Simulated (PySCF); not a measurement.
# Core-level binding energies of [(Me)2Al]2NH

[(Me)2Al]2NH, C4H13Al2N.
Z-matrix (Å and degrees, PBE0-D3(BJ)/def2-SVP geometry), rows numbered from 1:
```
Al
C   1  1.9578
C   1  1.9623  2  121.62
N   1  1.7994  2  120.29  3   179.28
Al  4  1.7988  1  133.54  2    -0.65
C   5  1.9606  4  119.13  1   179.57
C   5  1.9603  4  119.64  1     0.20
H   2  1.1029  1  110.91  3    40.00
H   2  1.1004  1  113.87  3   161.97
H   2  1.1045  1  110.45  3   -77.39
H   3  1.1039  1  111.49  2  -119.87
H   3  1.1036  1  111.53  2   121.54
H   3  1.1017  1  112.54  2     0.71
H   4  1.0210  1  113.42  2  -179.98
H   6  1.1039  5  110.70  4  -118.74
H   6  1.1039  5  110.93  4   123.82
H   6  1.1016  5  113.80  4     2.42
H   7  1.1040  5  111.17  4    68.00
H   7  1.1026  5  112.28  4   -51.10
H   7  1.1016  5  111.91  4  -172.35
```

Computed, not measured: delta-SCF UKS SCAN, pcX-2 on the ionised atom, pcseg-1 elsewhere, spin-free X2C in PySCF 2.14.0. Vertical ΔSCF values, vacuum level as zero.

**Question.** What binding energy does each computed site have?

**Answer.** 
```json
{"atom(s)": "Al1/Al5", "bonded to": "N and 2 C", "level": "Al 1s", "binding energy (eV)": "1565.74", "count": "2"}
{"atom(s)": "C2/C3/C6/C7", "bonded to": "3 H and Al", "level": "C 1s", "binding energy (eV)": "289.38", "count": "4"}
{"atom(s)": "N4", "bonded to": "H and 2 Al", "level": "N 1s", "binding energy (eV)": "402.85", "count": "1"}
```

**Question.** Which photon wavelength matches the C 1s of C2/C3/C6/C7 threshold?

**Answer.** λ = hc/E = 12398.42 eV Å / 289.38 eV = 42.845 Å.

One atom of each set of topologically equivalent atoms was ionised and stands for the set; in this conformer not all members are related by symmetry, and their own values weren't computed. Isolated species at its PBE0-D3(BJ)/def2-SVP geometry, gas phase.

Run time: the PySCF run behind this (20 atoms in its input) took 40 s of wall time on one thread of AMD EPYC 7B13, with a peak memory of 0.87 GiB. The host was shared with other jobs, which can slow a run.
